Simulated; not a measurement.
Correlation energies from several functionals, in hartree. Species: N [He] 2s2 2p3; Cd+ [Kr] 4d10 5s1; Bh [Rn] 5f14 6d5 7s2; B3+ [He]; Sn2+ [Kr] 4d10 5s2. All-electron calculation, non-relativistic Kohn-Sham, PBE, spin-polarised, spherical densities, point nucleus. Program: a radial shooting solver on a logarithmic mesh with Libxc functionals. Every spin shell is full or empty, so the densities are truly spherical. Functionals are evaluated on that one density, not self-consistently.

| functional | N | Cd+ | Bh | B3+ | Sn2+ |
|---|---|---|---|---|---|
| PW92 | -0.42616 | -4.5072 | -11.543 | -0.16252 | -4.6736 |
| VWN5 | -0.42858 | -4.5273 | -11.588 | -0.16340 | -4.6941 |
| Chachiyo | -0.41254 | -4.4470 | -11.424 | -0.15938 | -4.6130 |
| AM05 | -0.37988 | -4.1974 | -10.947 | -0.14164 | -4.3544 |
| OP (B88) | -0.19313 | -2.3253 | -5.8187 | -0.069175 | -2.4048 |
| TPSS | -0.18346 | -2.5104 | -6.9725 | -0.047363 | -2.5999 |
| r2SCAN | -0.18149 | -2.5191 | -7.0528 | -0.042301 | -2.6105 |
| B95 | -0.19051 | -3.0501 | -8.7275 | -0.060212 | -3.1791 |
| Tao-Mo | -0.15232 | -2.4235 | -6.8544 | -0.032182 | -2.5108 |

Cost: 5 timed runs behind this needed 0.05 to 0.24 s of wall time each (median 0.15 s), on one thread (processor not recorded).
